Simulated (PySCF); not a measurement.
Members of one series of related molecules.

All values: PBE0/pcSseg-1 (PySCF) at GFN2-xTB geometries, gas phase, one conformer each.

(1) Rank by dipole moment, lowest first.
A. `[CH2:1]=[C:2]([SiH3:3])[CH:4]([CH3:5])[CH3:6]` with C1–C2–C4–C5 120°
B. `[CH3:1][CH:2]([CH3:3])/[C:4]([SiH3:5])=[CH:6]/[O:7][SiH3:8]` with C1–C2–C4–Si5 61°, C4–C6–O7–Si8 177°
C. `[CH2:1]=[C:2]([CH3:3])/[CH:4]=[C:5](\[SiH3:6])[CH:7]([CH3:8])[CH3:9]` with C1–C2–C4–C5 172°, C4–C5–C7–C8 -98°
D. `[CH3:1][CH:2]([CH3:3])/[C:4]([SiH3:5])=[CH:6]/[S@:7]([CH3:8])=[O:9]` with C1–C2–C4–Si5 -63°, C4–C6–S7–C8 101°
E. `[CH3:1][CH2:2][O:3]/[CH:4]=[C:5](\[SiH3:6])[CH:7]([CH3:8])[CH3:9]` with C1–C2–O3–C4 -170°, C2–O3–C4–C5 -163°, C4–C5–C7–C8 119°

(2) Rank by the highest Hirshfeld charge on any atom, lowest value first.
A. `CC(C)/C([SiH3])=C/O[SiH3]`
B. `CCO/C=C(\[SiH3])C(C)C`
C. `CC#C/C=C(\[SiH3])C(C)C`
D. `CC(C)/C([SiH3])=C/[S@](C)=O`

(3) Rank by the lowest Hirshfeld charge on any atom, lowest value first.
A. `C(/C#CC)=C(/[SiH3])C(C)C`
B. `CC(C)/C([SiH3])=C/O[SiH3]`
C. `CC(C)/C([SiH3])=C/[S@](C)=O`

Results:

(1) C (0.48 D), A (0.71 D), B (1.79 D), E (2.44 D), D (4.25 D).

(2) B (+0.281 e), C (+0.298 e), D (+0.353 e), A (+0.398 e).

(3) C (-0.283 e), B (-0.179 e), A (-0.117 e).

All values together:

```
                     SMILES                          change    formula  μ (D)  HOMO (eV)  LUMO (eV)  lowest IAO charge (e)  highest IAO charge (e)  lowest Hirshfeld charge (e)  highest Hirshfeld charge (e)
           C=C([SiH3])C(C)C                          parent    C5H12Si   0.71      -7.48      -0.23             -0.417 (C)             +0.576 (Si)                   -0.119 (C)                   +0.305 (Si)
CC(C)/C([SiH3])=C/[S@](C)=O        H on C replaced by SOCH3  C6H14OSSi   4.25      -6.93      -0.83             -0.863 (O)              +1.095 (S)                   -0.283 (O)                    +0.353 (S)
   C=C(C)/C=C(\[SiH3])C(C)C  H on C replaced by isopropenyl    C8H16Si   0.48      -6.49      -0.94             -0.427 (C)             +0.570 (Si)                   -0.117 (C)                   +0.299 (Si)
      CCO/C=C(\[SiH3])C(C)C        H on C replaced by OC2H5   C7H16OSi   2.44      -6.39       0.25             -0.423 (C)             +0.584 (Si)                   -0.121 (C)                   +0.281 (Si)
     CC#C/C=C(\[SiH3])C(C)C     H on C replaced by propynyl    C8H14Si   0.58      -6.50      -0.82             -0.434 (C)             +0.589 (Si)                   -0.117 (C)                   +0.298 (Si)
  CC(C)/C([SiH3])=C/O[SiH3]        H on C replaced by OSiH3  C5H14OSi2   1.79      -6.69       0.10             -0.589 (O)             +0.878 (Si)                   -0.179 (O)                   +0.398 (Si)
```

Conformers: `[CH2:1]=[C:2]([SiH3:3])[CH:4]([CH3:5])[CH3:6]` with C1–C2–C4–C5 120°; `[CH3:1][CH:2]([CH3:3])/[C:4]([SiH3:5])=[CH:6]/[S@:7]([CH3:8])=[O:9]` with C1–C2–C4–Si5 -63°, C4–C6–S7–C8 101°; `[CH2:1]=[C:2]([CH3:3])/[CH:4]=[C:5](\[SiH3:6])[CH:7]([CH3:8])[CH3:9]` with C1–C2–C4–C5 172°, C4–C5–C7–C8 -98°; `[CH3:1][CH2:2][O:3]/[CH:4]=[C:5](\[SiH3:6])[CH:7]([CH3:8])[CH3:9]` with C1–C2–O3–C4 -170°, C2–O3–C4–C5 -163°, C4–C5–C7–C8 119°; `[CH3:1][C:2]#[C:3]/[CH:4]=[C:5](\[SiH3:6])[CH:7]([CH3:8])[CH3:9]` with C4–C5–C7–C8 -42°; `[CH3:1][CH:2]([CH3:3])/[C:4]([SiH3:5])=[CH:6]/[O:7][SiH3:8]` with C1–C2–C4–Si5 61°, C4–C6–O7–Si8 177°.

Q: Give the shifts from the parent, `C=C([SiH3])C(C)C`.

A: 
```
                     SMILES  change in μ (D)  change in HOMO (eV)  change in LUMO (eV)
CC(C)/C([SiH3])=C/[S@](C)=O            +3.54                +0.55                -0.60
   C=C(C)/C=C(\[SiH3])C(C)C            -0.23                +0.99                -0.71
      CCO/C=C(\[SiH3])C(C)C            +1.73                +1.09                +0.48
     CC#C/C=C(\[SiH3])C(C)C            -0.13                +0.98                -0.59
  CC(C)/C([SiH3])=C/O[SiH3]            +1.08                +0.79                +0.33
```

Time and hardware: 6 timed runs behind this (PBE0/pcSseg-1 NMR shielding; inputs of 18 to 25 atoms) took 54 s to 2.4 min of wall time each (median 2 min), on one thread of Arm Neoverse N1 or Intel Xeon at 2.7 GHz. The hosts were shared with other jobs, which can slow a run.
